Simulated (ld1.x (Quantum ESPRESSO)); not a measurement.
## actinium (Ac): variants of one TM potential

Base potential:

| Property | Result |
| --- | --- |
| Element | actinium (Ac) |
| Generator | ld1.x (Quantum ESPRESSO) 7.5 |
| Type | norm-conserving Troullier–Martins (Kleinman–Bylander form) |
| Functional | PBE |
| Relativity | scalar-relativistic |
| Frozen core | [Xe] 4f14 5d10 |
| Valence charge | 11 |
| Reference configuration | 6s2 6p6 6d1 7s2 7p0 |
| Partial waves | 6s (bound): rc 1.70 bohr; 6p (bound): rc 2.80 bohr; 6d (bound): rc 4.20 bohr; 5f channel at -0.1 Ry: rc 4.35 bohr |
| Local potential | all-electron potential smoothed inside 2.10 bohr (lloc = -2) |
| Core correction | Bessel-smoothed model core inside 1.65 bohr |

Occupied shells without a wave of their own: 7s. They enter only through the test configuration that unscreens the potential, and ld1.x also counts them in the model core charge.

All-electron outer shells of the reference configuration (PBE, scalar-relativistic, ld1.x):

| shell | level (eV) | outermost node (bohr) | outermost maximum (bohr) |
| --- | --- | --- | --- |
| 5p | -175.13 | 0.43 | 0.75 |
| 5d | -80.13 | 0.45 | 0.86 |
| 6s | -40.59 | 0.84 | 1.45 |
| 6p | -20.12 | 0.95 | 1.75 |
| 7s | -3.94 | 1.90 | 3.76 |
| 6d | -2.25 | 1.17 | 2.65 |
| 7p | -1.18 | 2.40 | 5.20 |

Cutoffs, loose and tight: the cutoffs (Ry, on a coarse ladder) from which the occupation-weighted sum of valence levels, in a spherical-Bessel basis at the reference potential, stays within 10 and 1 mRy of its value at 400 Ry. They do not see the model core or the augmentation charge, which bear on the density cutoff. Test errors are all-electron minus pseudo excitation energies from the reference, over the configurations 6s2 6p6 6d1 7s1 7p0; 6s2 6p6 6d1 7s0 7p0; 6s2 6p6 6d0 7s0 7p0; 6s2 6p6 6d1 7s0 7p2; 6s2 6p6 6d0 7s2 7p1; 6s2 6p6 6d2 7s1 7p0; 6s2 6p6 6d1 7s0 7p1. A dash means not determined; rows that change the core or the reference have their own tests.

With those shells counted twice in exchange and correlation these files are broken, and their errors move erratically; no question is asked of them.

| change | outcome | cutoff, loose | cutoff, tight | bound ghosts | largest test error (meV) |
| --- | --- | --- | --- | --- | --- |
| base | generated | 45 Ry | 80 Ry | none | -383 |
| wave 5f channel at -0.1 Ry: rc 4.35 bohr becomes 5f channel at -0.1 Ry: rc 3.62 bohr | generated | 45 Ry | 80 Ry | none | -383 |
| local potential all-electron potential smoothed inside 1.98 bohr (lloc = -2) | generated | 45 Ry | 80 Ry | none | -690 |
| wave 6p (bound): rc 2.80 bohr becomes 6p (bound): rc 2.38 bohr | generated | 45 Ry | 80 Ry | none | -385 |
| core correction Bessel-smoothed model core inside 0.68 bohr | generated | 45 Ry | 80 Ry | none | -383 |
| wave 6s (bound): rc 1.70 bohr becomes 6s (bound): rc 2.56 bohr | generated, misses its reference levels by 0.23 eV | 18 Ry | 30 Ry | none | -1911 |
| wave 5f channel at -0.1 Ry: rc 4.35 bohr becomes 5f channel at -0.19 Ry: rc 4.35 bohr | generated | 45 Ry | 80 Ry | none | -383 |

Cost: 7 timed runs behind this took 1.9 to 2 s of wall time each (median 1.9 s), on one thread (processor not recorded).
